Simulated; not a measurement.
Ionisation ladder of tantalum, from Ta LXVII to Ta LXXIII. Each ion is in the ground configuration listed by NIST, and IE = E(next ion) - E(this ion), with E = 0 for the bare nucleus. Method: scalar-relativistic Kohn-Sham, PBE, spin-unpolarised, spherical densities, point nucleus; computed with a radial shooting solver on a logarithmic mesh with Libxc functionals.

species    configuration  E (hartree)  IE, Delta-SCF (eV)  <r> HOMO (bohr)  IE, NIST (eV)    kind  error (eV)
Ta LXVII    [He] 2s2 2p3   -8979.9078             16567.8           0.0679          16150  theory      +417.8
Ta LXVIII   [He] 2s2 2p2   -8371.0511             16912.5           0.0675          17840  theory      -927.5
Ta LXIX     [He] 2s2 2p1   -7749.5293             17256.9           0.0671          18250  theory      -993.1
Ta LXX          [He] 2s2   -7115.3508             18827.0           0.0756          18760  theory       +67.0
Ta LXXI         [He] 2s1   -6423.4721             19116.6           0.0753        19088.5  theory       +28.1
Ta LXXII            [He]   -5720.9498               77256           0.0186        76852.0  theory      +403.6
Ta LXXIII            1s1   -2881.8583               78419           0.0185        78394.6  theory       +24.7

Reference values: NIST Atomic Spectra Database (exp. = measured, semi-emp. = semi-empirical, theory = theoretical value adopted there). The ionisation energy per charge of the ion left behind rises most, in proportion, at Ta LXXII ([He]), from 269.25 to 1073.0 eV. Spin polarisation and multiplet splitting are left out, so open shells lie too high by an amount that depends on their filling. Spin-orbit splitting is averaged out at the scalar-relativistic level. Nuclear size, the Breit interaction and QED, all absent here, shift the 1s and 2s values of heavy ions.

Beside tabulated values, note that spin-unpolarised runs miss the spin-polarisation part of the exchange energy of open shells.

Cost: 7 timed runs behind this took 0.03 to 0.05 s of wall time each (median 0.04 s), on one thread (processor not recorded).
